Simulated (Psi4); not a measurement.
ISn (SMILES [Sn][I]), doublet, at a GFN2-xTB geometry (such geometries of metal compounds can be far from the true shape) (the spin is typed, not shown lowest) (core potentials on I, Sn).

Psi4 was given this input:
```
memory 2 GB

molecule {
0 2
Sn   -0.00000000   -0.00000000   -1.39442545
I     0.00000000    0.00000000    1.31549570
}

set {
  basis def2-svpd
  reference uks
  scf_type pk
  puream true
  d_convergence 1e-8
  dft_radial_points 99
  dft_spherical_points 590
}

energy('bhhlyp')
print_variables()
```

**Question.** Estimate the <S^2> that BHHLYP/def2-SVPD run with Psi4 returns for this input.

**Answer.** 0.754

**Question.** What is the computed nuclear repulsion energy (BHHLYP/def2-SVPD)?

**Answer.** 107.4007 Eh

**Question.** Estimate the number of basis functions that BHHLYP/def2-SVPD returns for this input.

**Answer.** 67

**Question.** What total energy does BHHLYP/def2-SVPD give?

**Answer.** -511.9173 Eh

These values belong to the state on which the SCF converged, which isn't shown to be the lowest.

**Question.** Roughly what does it cost on one core?

**Answer.** very roughly 12 core-seconds.
